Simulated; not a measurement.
All-electron atom: neutral argon in [Ne] 3s2 3p4 4p2 (not the ground configuration). Method: scalar-relativistic Kohn-Sham, PBEsol, spin-polarised, spherical densities, finite nucleus; open shells are filled with parallel spins first; Fermi nuclear charge, rms radius 3.4274 fm; computed with a radial shooting solver on a logarithmic mesh with Libxc functionals.

Normalised radial functions P(r) = r R(r), r in bohr:

```
   r/bohr * 4s up (the largest magnitude, 0.547, reaches the edge; | marks zero)
   0.0111                             | *
  0.01458                             |  *
  0.01929                             |  *
  0.02552                             |   *
  0.03349                             |   *
  0.04432                             |   *
  0.05817                             |   *
  0.07697                             |  *
    0.101                             |*
   0.1337                           * |
   0.1769                        *    |
   0.2321                      *      |
   0.3072                      *      |
   0.4032                         *   |
   0.5335                             | *
   0.7002                             |       *
   0.9265                             |           *
    1.226                             |         *
    1.609                             *
    2.129                *            |
    2.794      *                      |
    3.697  *                          |
    4.853      *                      |
    6.421                *            |
    8.496                        *    |
    11.15                            *|
    14.76                             *
```

4s up (empty): eigenvalue -4.803 eV, 3 radial nodes at r = 0.113, 0.501, 1.63 bohr, <r> = 4.21 bohr, 90 % of the charge inside 6.18 bohr.

Run time: the calculation behind this took 0.16 s of wall time on one thread (processor not recorded).
